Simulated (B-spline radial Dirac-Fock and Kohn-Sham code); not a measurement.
These are calculated numbers from a radial B-spline solver; the model is Dirac-Fock energy differences between relaxed states, corrected for Breit and QED terms. Electron correlation is not included.

Question: An atom or ion in its tabulated ground configuration has these computed binding energies (the last is its least bound level). Which is it?

```
level  binding energy (eV)
   L1              27512.1
   L3              21397.8
   M1               8221.5
   M2               7811.2
   M3               6574.2
   M4               5943.4
 N6,7               1896.8
```

Answer: Cf⁴⁰⁺: Z = 98 with 58 electrons, [Kr] 4d10 4f12.
